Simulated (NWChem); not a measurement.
```json
[
 {"": "A", "SMILES": "[OH][Sn][SiH3]", "formula": "SnSiH4O, singlet", "geometry optimised at": "PBE0/def2-SVP"},
 {"": "B", "SMILES": "[Rb][I]", "formula": "RbI", "geometry optimised at": "PBE0/def2-SVP"},
 {"": "C", "SMILES": "[HfH4]", "formula": "HfH4", "geometry optimised at": "PBE-D3(BJ)/def2-SVP"},
 {"": "D", "SMILES": "IB", "formula": "BH2I", "geometry optimised at": "PBE0/def2-SVP"}
]
```

Q: Rank by vertical ionisation energy (ΔSCF), lowest first, as NWChem gives it at B3LYP/def2-SVPD; def2 core potentials past Kr. Flexible species stand in one conformer each, which need not be the lowest.

A: B (7.64 eV), A (8.40 eV), D (9.98 eV), C (10.59 eV)
